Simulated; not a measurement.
Total energies of trans-Ge(NCMe)2Cl4 (C4H6Cl4GeN2) from the program at B97M-V/def2-TZVP, gas phase (1 Eh = 27.2114 eV = 2625.5 kJ/mol). The reference geometry is relaxed at PBE-D4/def2-SVP.

```
                 state   geometry  energy (Eh)
      charge 0 singlet  reference  -4182.74531
      charge 1 doublet  reference  -4182.43795
     charge -1 doublet  reference  -4182.74390
free Ge atom (triplet)          –  -2076.51998
 free N atom (quartet)          –    -54.59822
 free C atom (triplet)          –    -37.85881
 free H atom (doublet)          –     -0.50030
free Cl atom (doublet)          –   -460.02595
```

Q: Work out the vertical ionisation energy to the doublet.

A: E(charge 1 doublet) − E(charge 0 singlet) = -4182.43795 − (-4182.74531) = 0.30736 Eh = 8.36 eV. For comparison, −ε of the highest occupied level is 5.94 eV at this level, 2.42 eV less.

Q: Work out the vertical electron affinity, to the doublet.

A: E(charge 0 singlet) − E(charge -1 doublet) = -4182.74531 − (-4182.74390) = -0.00141 Eh = -0.04 eV; so near zero that its sign isn't settled. The basis lacks diffuse functions, which makes affinities too small.

Q: Give the fundamental gap IE − EA, the Mulliken electronegativity (IE + EA)/2 and the hardness (IE − EA)/2.

A: From the values in Eh: IE − EA = 0.30736 − (-0.00141) = 0.30877 Eh = 8.40 eV; (IE + EA)/2 = 4.16 eV; (IE − EA)/2 = 4.20 eV. The HOMO–LUMO gap of the same run is 3.72 eV, 4.68 eV smaller than the fundamental gap.

Q: What is the binding energy per atom against free atoms?

A: Atoms: 1 × (-2076.51998) + 2 × (-54.59822) + 4 × (-37.85881) + 6 × (-0.50030) + 4 × (-460.02595) = -4180.25726 Eh. Binding: -4180.25726 − (-4182.74531) = 2.48805 Eh = 67.70 eV, or 3.98 eV for each of 17 atoms (no zero-point energy, no counterpoise term).

At B97M-V/def2-TZVP the highest occupied level of the charge -1 doublet lies above zero (up to 2.14 eV). Energy differences put its binding near zero (-0.04 eV; vertical, to the charge 0 singlet, at B97M-V/def2-TZVP), which leaves it undecided. At B97M-V/def2-TZVP the gap within one spin of the charge -1 doublet nearly closes, so an electron or hole may be smeared out by delocalisation error.

Timing: 3 timed runs behind this (B97M-V/def2-TZVP single point; inputs of 17 atoms) took 41 s to 3.9 min of wall time each, on 4 threads of Arm Neoverse V1. Launch command: `dft run in.yaml --threads 4 --pin off --events-out ev --progress --plain --max-ram 6963MiB`. The hosts were shared with other jobs. The program was a development build.
